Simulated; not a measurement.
Consider the redistribution: `[F][Sb]([F])[Cl]` + `F[SiH2]NC[SiH3]` → `[F][Sb]([SiH3])[Cl]` + `FCN[SiH2]F`.

Gas-phase electronic energies from the program, PBE0-D4/def2-TZVP geometries. CCSD(T)/CBS is the MP2 limit (def2-TZVPP, def2-QZVPP) plus CCSD(T) − MP2 in def2-TZVPP, frozen cores. DFT in def2-TZVPP. Elements past krypton have def2 core potentials. For Sb outer-core shells are correlated without core-valence functions, which leaves a few kJ/mol of doubt a bond. One conformer a species, not always the lowest.

CCSD(T)/CBS gives +91.8 kJ/mol.

(1) Another level gave +86.7 kJ/mol. Which?
A. ωB97X-V/def2-TZVPP
B. HF/def2-TZVPP
C. PBE0-D4/def2-TZVPP
D. CCSD/def2-TZVPP

Largest T1 diagnostic among the species: 0.015.

## Answers

(1) A. ωB97X-V 86.7, PBE0-D4 76.3, HF/def2-TZVPP 69.7, CCSD/def2-TZVPP 81.5 kJ/mol.

In def2-TZVPP, CCSD(T) changes the Hartree–Fock value by +13.5 kJ/mol (the triples alone add +1.7 kJ/mol) and MP2 changes it by +23.1 kJ/mol. The D4 term adds +3.7 kJ/mol with B3LYP and +2.0 kJ/mol with PBE0; it sums over pairs of atoms, weighted by their polarisabilities, and B3LYP, whose exchange is more repulsive, gets the larger term.

B3LYP here is the variant with VWN-RPA as its local correlation; programs differ in this.

CCSD(T)/CBS has its own doubt, a few kJ/mol and more with outer-core shells, so smaller differences from it don't rank the levels.

Wall times of runs on species here (4 to 13 atoms): PBE0-D4/def2-TZVPP single point (4 runs), 1.4 to 2.3 s each; MP2/def2-QZVPP single point (4 runs), 5.5 to 27 s each; PBE0-D4/def2-TZVP relaxation (4 runs), 11 to 22 s each; CCSD(T)/def2-TZVPP single point (4 runs), 10 to 93 s each. They ran on 2 to 4 threads of AMD EPYC 7B13 or Intel Xeon 6975P-C (where recorded). Some hosts were shared, and the program was a development build.
